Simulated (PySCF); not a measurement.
Isomers of C5H12S2Si.

All values: PBE0/pcSseg-1 (PySCF) at GFN2-xTB geometries, gas phase, one conformer each.

Question: Rank by HOMO–LUMO gap, lowest first.
A. `[CH3:1][CH2:2][C@:3]1([CH3:4])[SiH2:5][S:6][CH2:7][S:8]1` with C1–C2–C3–C4 66°, C2–C3–Si5–S6 -148°, C3–Si5–S6–C7 7°, Si5–S6–C7–S8 24°, S6–C7–S8–C3 -47°
B. `[CH3:1][S:2][Si@H:3]1[CH2:4][CH2:5][CH2:6][S:7][CH2:8]1` with C1–S2–Si3–C4 68°, S2–Si3–C4–C5 167°, Si3–C4–C5–C6 -58°, C4–C5–C6–S7 74°, C5–C6–S7–C8 -73°
C. `[CH3:1][CH2:2][S:3][C@@H:4]1[CH2:5][Si@@H:6]1[S:7][CH3:8]` with C1–C2–S3–C4 64°, C2–S3–C4–C5 135°, C5–Si6–S7–C8 76°
D. `[CH3:1][C@@H:2]1[SiH2:3][S:4][CH2:5][CH2:6][C@H:7]1[SH:8]` with C6–C7–S8–H 64°, C1–C2–Si3–S4 -172°, C2–Si3–S4–C5 44°, Si3–S4–C5–C6 -57°, S4–C5–C6–C7 75°
E. `[SiH3:1][CH2:2][C@@H:3]1[CH2:4][CH2:5][S:6][S:7][CH2:8]1` with Si1–C2–C3–C4 -63°, C2–C3–C4–C5 174°, C3–C4–C5–S6 68°, C4–C5–S6–S7 -65°, C5–S6–S7–C8 59°

Answer: C (5.74 eV), E (6.10 eV), A (6.53 eV), B (6.66 eV), D (7.04 eV).

Question: Rank by the highest Hirshfeld charge on any atom, lowest value first.
A. `[CH3:1][C@@H:2]1[CH2:3][CH2:4][CH2:5][S:6][SiH2:7][S:8]1` with C1–C2–C3–C4 -174°, C2–C3–C4–C5 -63°, C3–C4–C5–S6 69°, C4–C5–S6–Si7 27°
B. `[CH3:1][CH2:2][C@:3]1([CH3:4])[SiH2:5][S:6][CH2:7][S:8]1` with C1–C2–C3–C4 66°, C2–C3–Si5–S6 -148°, C3–Si5–S6–C7 7°, Si5–S6–C7–S8 24°, S6–C7–S8–C3 -47°
C. `[CH3:1][S:2][C@@H:3]1[CH2:4][CH2:5][Si@H:6]1[S:7][CH3:8]` with C1–S2–C3–C4 -75°, C5–Si6–S7–C8 -92°, S2–C3–C4–C5 -130°, C3–C4–C5–Si6 12°, C4–C5–Si6–S7 -122°, S2–C3–Si6–C5 128°
D. `[CH3:1][Si@H:2]([SH:3])[S:4][C:5]1([CH3:6])[CH2:7][CH2:8]1` with C1–Si2–S3–H -135°, C1–Si2–S4–C5 -48°, Si2–S4–C5–C6 -66°

Answer: A (+0.285 e), B (+0.295 e), D (+0.315 e), C (+0.331 e).

Question: Rank by the lowest IAO charge on any atom, highest value first.
A. `[CH3:1][Si@H:2]([SH:3])[S:4][C:5]1([CH3:6])[CH2:7][CH2:8]1` with C1–Si2–S3–H -135°, C1–Si2–S4–C5 -48°, Si2–S4–C5–C6 -66°
B. `[CH3:1][CH:2]([CH3:3])[S:4][C@@H:5]1[CH2:6][Si@H:7]1[SH:8]` with C1–C2–S4–C5 -85°, C2–S4–C5–C6 -75°, C6–Si7–S8–H 112°
C. `[CH3:1][CH:2]([CH3:3])[S:4][Si:5]1([SH:6])[CH2:7][CH2:8]1` with C1–C2–S4–Si5 -71°, C2–S4–Si5–S6 -40°, S4–Si5–S6–H -166°
D. `[CH3:1][S:2][Si@H:3]1[CH2:4][CH2:5][CH2:6][S:7][CH2:8]1` with C1–S2–Si3–C4 68°, S2–Si3–C4–C5 167°, Si3–C4–C5–C6 -58°, C4–C5–C6–S7 74°, C5–C6–S7–C8 -73°
E. `[CH3:1][C@@H:2]1[SiH2:3][S:4][CH2:5][CH2:6][C@@H:7]1[SH:8]` with C6–C7–S8–H -53°, C1–C2–Si3–S4 -74°, C2–Si3–S4–C5 -48°, Si3–S4–C5–C6 59°, S4–C5–C6–C7 -72°
F. `[CH3:1][CH2:2][C@:3]1([CH3:4])[SiH2:5][S:6][CH2:7][S:8]1` with C1–C2–C3–C4 66°, C2–C3–Si5–S6 -148°, C3–Si5–S6–C7 7°, Si5–S6–C7–S8 24°, S6–C7–S8–C3 -47°

Answer: E (-0.418 e), F (-0.434 e), B (-0.525 e), C (-0.555 e), D (-0.632 e), A (-0.721 e).

All values together:

```json
{"SMILES": "CC(C)S[Si]1(S)CC1", "μ (D)": "1.09", "HOMO (eV)": "-6.39", "LUMO (eV)": "-0.24", "lowest IAO charge (e)": "-0.555 (C)", "highest IAO charge (e)": "+0.771 (Si)", "lowest Hirshfeld charge (e)": "-0.180 (C)", "highest Hirshfeld charge (e)": "+0.288 (Si)"}
{"SMILES": "C[C@@H]1CCCS[SiH2]S1", "μ (D)": "2.19", "HOMO (eV)": "-6.80", "LUMO (eV)": "-0.21", "lowest IAO charge (e)": "-0.416 (C)", "highest IAO charge (e)": "+0.601 (Si)", "lowest Hirshfeld charge (e)": "-0.122 (C)", "highest Hirshfeld charge (e)": "+0.285 (Si)"}
{"SMILES": "CC[C@]1(C)[SiH2]SCS1", "μ (D)": "2.19", "HOMO (eV)": "-6.66", "LUMO (eV)": "-0.13", "lowest IAO charge (e)": "-0.434 (C)", "highest IAO charge (e)": "+0.661 (Si)", "lowest Hirshfeld charge (e)": "-0.128 (C)", "highest Hirshfeld charge (e)": "+0.295 (Si)"}
{"SMILES": "CC(C)S[C@@H]1C[Si@H]1S", "μ (D)": "1.49", "HOMO (eV)": "-6.33", "LUMO (eV)": "-0.22", "lowest IAO charge (e)": "-0.525 (C)", "highest IAO charge (e)": "+0.721 (Si)", "lowest Hirshfeld charge (e)": "-0.172 (C)", "highest Hirshfeld charge (e)": "+0.300 (Si)"}
{"SMILES": "C[Si@H](S)SC1(C)CC1", "μ (D)": "2.88", "HOMO (eV)": "-6.93", "LUMO (eV)": "0.03", "lowest IAO charge (e)": "-0.721 (C)", "highest IAO charge (e)": "+0.773 (Si)", "lowest Hirshfeld charge (e)": "-0.212 (C)", "highest Hirshfeld charge (e)": "+0.315 (Si)"}
{"SMILES": "[SiH3]C[C@@H]1CCSSC1", "μ (D)": "2.40", "HOMO (eV)": "-6.36", "LUMO (eV)": "-0.26", "lowest IAO charge (e)": "-0.532 (C)", "highest IAO charge (e)": "+0.589 (Si)", "lowest Hirshfeld charge (e)": "-0.153 (C)", "highest Hirshfeld charge (e)": "+0.315 (Si)"}
{"SMILES": "C[C@@H]1[SiH2]SCC[C@H]1S", "μ (D)": "0.55", "HOMO (eV)": "-6.77", "LUMO (eV)": "0.27", "lowest IAO charge (e)": "-0.419 (C)", "highest IAO charge (e)": "+0.676 (Si)", "lowest Hirshfeld charge (e)": "-0.128 (C)", "highest Hirshfeld charge (e)": "+0.309 (Si)"}
{"SMILES": "CS[C@@H]1CC[Si@@H]1SC", "μ (D)": "2.08", "HOMO (eV)": "-6.20", "LUMO (eV)": "-0.09", "lowest IAO charge (e)": "-0.538 (C)", "highest IAO charge (e)": "+0.808 (Si)", "lowest Hirshfeld charge (e)": "-0.161 (C)", "highest Hirshfeld charge (e)": "+0.334 (Si)"}
{"SMILES": "CS[C@@H]1CC[Si@H]1SC", "μ (D)": "1.74", "HOMO (eV)": "-6.22", "LUMO (eV)": "-0.03", "lowest IAO charge (e)": "-0.555 (C)", "highest IAO charge (e)": "+0.812 (Si)", "lowest Hirshfeld charge (e)": "-0.167 (C)", "highest Hirshfeld charge (e)": "+0.331 (Si)"}
{"SMILES": "C[C@@H]1[SiH2]SCC[C@@H]1S", "μ (D)": "0.36", "HOMO (eV)": "-6.84", "LUMO (eV)": "0.27", "lowest IAO charge (e)": "-0.418 (C)", "highest IAO charge (e)": "+0.672 (Si)", "lowest Hirshfeld charge (e)": "-0.126 (C)", "highest Hirshfeld charge (e)": "+0.313 (Si)"}
{"SMILES": "CS[Si@H]1CCCSC1", "μ (D)": "2.36", "HOMO (eV)": "-6.29", "LUMO (eV)": "0.36", "lowest IAO charge (e)": "-0.632 (C)", "highest IAO charge (e)": "+0.827 (Si)", "lowest Hirshfeld charge (e)": "-0.169 (C)", "highest Hirshfeld charge (e)": "+0.319 (Si)"}
{"SMILES": "CCS[C@@H]1C[Si@@H]1SC", "μ (D)": "2.24", "HOMO (eV)": "-6.03", "LUMO (eV)": "-0.29", "lowest IAO charge (e)": "-0.520 (C)", "highest IAO charge (e)": "+0.671 (Si)", "lowest Hirshfeld charge (e)": "-0.171 (C)", "highest Hirshfeld charge (e)": "+0.289 (Si)"}
```

Conformers: `[CH3:1][CH:2]([CH3:3])[S:4][Si:5]1([SH:6])[CH2:7][CH2:8]1` with C1–C2–S4–Si5 -71°, C2–S4–Si5–S6 -40°, S4–Si5–S6–H -166°; `[CH3:1][C@@H:2]1[CH2:3][CH2:4][CH2:5][S:6][SiH2:7][S:8]1` with C1–C2–C3–C4 -174°, C2–C3–C4–C5 -63°, C3–C4–C5–S6 69°, C4–C5–S6–Si7 27°; `[CH3:1][CH2:2][C@:3]1([CH3:4])[SiH2:5][S:6][CH2:7][S:8]1` with C1–C2–C3–C4 66°, C2–C3–Si5–S6 -148°, C3–Si5–S6–C7 7°, Si5–S6–C7–S8 24°, S6–C7–S8–C3 -47°; `[CH3:1][CH:2]([CH3:3])[S:4][C@@H:5]1[CH2:6][Si@H:7]1[SH:8]` with C1–C2–S4–C5 -85°, C2–S4–C5–C6 -75°, C6–Si7–S8–H 112°; `[CH3:1][Si@H:2]([SH:3])[S:4][C:5]1([CH3:6])[CH2:7][CH2:8]1` with C1–Si2–S3–H -135°, C1–Si2–S4–C5 -48°, Si2–S4–C5–C6 -66°; `[SiH3:1][CH2:2][C@@H:3]1[CH2:4][CH2:5][S:6][S:7][CH2:8]1` with Si1–C2–C3–C4 -63°, C2–C3–C4–C5 174°, C3–C4–C5–S6 68°, C4–C5–S6–S7 -65°, C5–S6–S7–C8 59°; `[CH3:1][C@@H:2]1[SiH2:3][S:4][CH2:5][CH2:6][C@H:7]1[SH:8]` with C6–C7–S8–H 64°, C1–C2–Si3–S4 -172°, C2–Si3–S4–C5 44°, Si3–S4–C5–C6 -57°, S4–C5–C6–C7 75°; `[CH3:1][S:2][C@@H:3]1[CH2:4][CH2:5][Si@@H:6]1[S:7][CH3:8]` with C1–S2–C3–C4 -69°, C5–Si6–S7–C8 -155°, S2–C3–C4–C5 -135°, C3–C4–C5–Si6 12°, C4–C5–Si6–S7 106°, S2–C3–Si6–C5 130°; `[CH3:1][S:2][C@@H:3]1[CH2:4][CH2:5][Si@H:6]1[S:7][CH3:8]` with C1–S2–C3–C4 -75°, C5–Si6–S7–C8 -92°, S2–C3–C4–C5 -130°, C3–C4–C5–Si6 12°, C4–C5–Si6–S7 -122°, S2–C3–Si6–C5 128°; `[CH3:1][C@@H:2]1[SiH2:3][S:4][CH2:5][CH2:6][C@@H:7]1[SH:8]` with C6–C7–S8–H -53°, C1–C2–Si3–S4 -74°, C2–Si3–S4–C5 -48°, Si3–S4–C5–C6 59°, S4–C5–C6–C7 -72°; `[CH3:1][S:2][Si@H:3]1[CH2:4][CH2:5][CH2:6][S:7][CH2:8]1` with C1–S2–Si3–C4 68°, S2–Si3–C4–C5 167°, Si3–C4–C5–C6 -58°, C4–C5–C6–S7 74°, C5–C6–S7–C8 -73°; `[CH3:1][CH2:2][S:3][C@@H:4]1[CH2:5][Si@@H:6]1[S:7][CH3:8]` with C1–C2–S3–C4 64°, C2–S3–C4–C5 135°, C5–Si6–S7–C8 76°.

Cost: 12 timed runs behind this (PBE0/pcSseg-1 NMR shielding; inputs of 20 atoms) needed 52 s to 1.7 min of wall time each (median 84 s), on one thread of Arm Neoverse N1 or Arm Neoverse V1. The hosts were shared with other jobs, which can slow a run.
